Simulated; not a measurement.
A set of 12 reactions (redistribution), with CCSD(T)/CBS values in kJ/mol:

| reaction | ΔE |
| --- | --- |
| `[NH2][In]([NH2])[Br]` + `[SiH]O[SiH3]` → `[NH2][InH][NH2]` + `[SiH3]O[Si]Br` | -23.4 |
| `O[SiH](O)C#[C][GeH3]` + `C[O][GeH3]` → `O[SiH](O)[O][GeH3]` + `CC#[C][GeH3]` | -173.4 |
| `CB[S][GeH3]` + `CBN` → `NB[S][GeH3]` + `CBC` | 25.1 |
| `C=C[CH2][GeH2][F]` + `FBN[SiH3]` → `F[BH][GeH2][F]` + `C=CCN[SiH3]` | 227.3 |
| `[F][Ga]([F])[I]` + `C[SiH](F)S` → `[F][GaH][I]` + `FC[SiH](F)S` | 191.7 |
| `O[SiH](O)[O][GeH3]` + `O[SiH2]S[SiH2]F` → `O[SiH2]S[SiH](O)O` + `F[SiH2][O][GeH3]` | -2.0 |
| `[Br][GaH][Br]` + `ClC1BC1` → `[Cl][GaH][Br]` + `BrC1BC1` | -2.6 |
| `CB[S][GeH3]` + `Cl[SiH2][GeH2][Cl]` → `C[BH][GeH2][Cl]` + `Cl[SiH2][S][GeH3]` | 39.5 |
| `N[Si](N)(N)N` + `[NH2][W](=[O])(=[S])[Cl]` → `N[Si](N)(N)Cl` + `[NH2][W]([NH2])(=[O])=[S]` | 10.6 |
| `[AlH2][BH]O[SiH3]` + `F[SiH2]SS` → `F[SiH2][S][AlH2]` + `[SiH3]OBS` | -292.9 |
| `CN(C)[SiH](C)C` + `O[CH2][ZnH]` → `C[SiH](C)CO` + `C[N](C)[ZnH]` | 13.9 |
| `C=C=N[SiH](F)F` + `CB(C)N` → `N[SiH](F)F` + `C=C=NB(C)C` | 16.3 |

Computed with an electronic-structure code on PBE0-D4/def2-TZVP structures; ΔE is electronic, products minus reactants. CCSD(T)/CBS adds triple-zeta CCSD(T) − MP2 to the extrapolated MP2 energy (def2 sets, frozen cores). This one scheme is used for every species. Functionals use def2-TZVPP. B3LYP here is the variant with VWN-RPA as its local correlation; programs differ in this. def2 core potentials past Kr. For Br, Ga, Ge, I, In, W outer-core shells are correlated without core-valence functions, which leaves a few kJ/mol of doubt a bond. Scalar relativity is left out up to krypton. One conformer a species, not always the lowest.

Question: Give the mean, mean absolute and largest difference (level minus CCSD(T)/CBS, kJ/mol) for: PBE-D4, r2SCAN-D4, PBE0-D4, B3LYP-D4, ωB97M-V, PBE, MP2/def2-TZVPP, SCS-MP2/def2-TZVPP, CCSD/def2-TZVPP, CCSD(T)/def2-TZVPP, HF/def2-QZVPP, MP2/def2-QZVPP, MP2/CBS(def2), CCSD/CBS(def2). (Best estimate.)

Answer: Computed: 
```csv
level,mean,mean absolute,largest
PBE-D4,-1.6,7.9,14.9
r2SCAN-D4,-2.1,3.2,-9.9
PBE0-D4,-1.6,4.5,-9.4
B3LYP-D4,-1.1,4.4,-10.3
ωB97M-V,-1.6,3.3,-9.5
PBE,-1.2,8.1,16.4
MP2/def2-TZVPP,1.0,5.5,15.3
SCS-MP2/def2-TZVPP,1.5,3.2,10.1
CCSD/def2-TZVPP,0.4,1.8,4.1
CCSD(T)/def2-TZVPP,0.7,1.8,4.2
HF/def2-QZVPP,0.3,5.7,17.6
MP2/def2-QZVPP,0.7,5.2,14.1
MP2/CBS(def2),0.3,5.2,-12.4
CCSD/CBS(def2),-0.3,1.3,-3.2
```

The largest T1 diagnostic in the set is 0.022, for `[NH2][W]([NH2])(=[O])=[S]` (customary mark 0.02).

CCSD(T)/CBS is a level of theory with its own doubt, and the functionals carry their triple-zeta basis error, so these figures describe this set and don't rank the functionals.

Wall-clock times of runs on species here (4 to 19 atoms): PBE-D4/def2-TZVPP single point (46 runs), 1.1 to 8 s each on 2 to 4 threads, plus one NVIDIA H100 GPU for 3 of the runs; B3LYP-D4/def2-TZVPP single point (46 runs), 2 to 9 s each on 2 to 4 threads, plus one NVIDIA H100 GPU for 3 of the runs; CCSD(T)/def2-QZVPP single point, 6 s on one NVIDIA H100 GPU, with 2 threads; wB97M-V/def2-TZVPP single point (46 runs), 3.5 to 19 s each on 2 to 4 threads, plus one NVIDIA H100 GPU for 3 of the runs; PBE0-D4/def2-TZVP relaxation (46 runs), 9.5 to 67 s each on 2 to 4 threads, plus one NVIDIA H100 GPU for 4 of the runs; PBE0-D4/def2-TZVP vibrational analysis (37 runs), 23 s to 4.2 min each on 2 to 4 threads. They ran on various AMD EPYC, Arm Neoverse and Intel Xeon processors (where recorded). Some hosts and some GPUs were shared with other jobs. The program was a development build.
